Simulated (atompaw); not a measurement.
# palladium: PAW (atompaw) pseudisation with PBEsol, scalar-relativistic reference atom.

- Element: palladium (Pd)
- Generator: atompaw 4.2.0.5
- Type: PAW
- Functional: PBEsol
- Relativity: scalar-relativistic
- Frozen core: [Ar] 3d10
- Valence charge: 18
- Reference configuration: 4s2 4p6 4d10 5s0
- Partial waves: 4s (bound): rc 1.70 bohr; 5s (bound, empty): rc 1.75 bohr; 4p (bound): rc 1.75 bohr; 4p channel at -3.15 Ry: rc 1.75 bohr; 4d (bound): rc 0.40 bohr; 4d channel at 4.4 Ry: rc 0.40 bohr
- Local potential: troulliermartins scheme with l = 3 at 1 Ry, radius 1.45 bohr
- Core correction: smooth core density matched at 1.65 bohr
- Augmentation charge: besselshape compensation charge, radius 1.45 bohr; PAW radius 1.75 bohr; waves and projectors: modrrkj vanderbiltortho

All-electron outer shells of the reference configuration (PBEsol, scalar-relativistic, ld1.x):

| shell | level (eV) | outermost node (bohr) | outermost maximum (bohr) |
| --- | --- | --- | --- |
| 3d | -325.50 | – | 0.28 |
| 4s | -85.25 | 0.45 | 0.85 |
| 4p | -51.14 | 0.46 | 0.91 |
| 4d | -4.05 | 0.45 | 1.10 |
| 5s | -3.30 | 1.15 | 2.67 |

(1) Does this generation succeed?

Answers

(1) No. atompaw 4.2.0.5 stopped with "atompaw: The overlap operator has at least one negative eigenvalue!": the overlap operator built from these waves and projectors is not positive definite. The 4d radius of 0.40 bohr lies inside the outermost node of the all-electron wave at 0.45 bohr.

Cost: the atompaw run behind this lasted 2.5 s of wall time on one thread (processor not recorded).
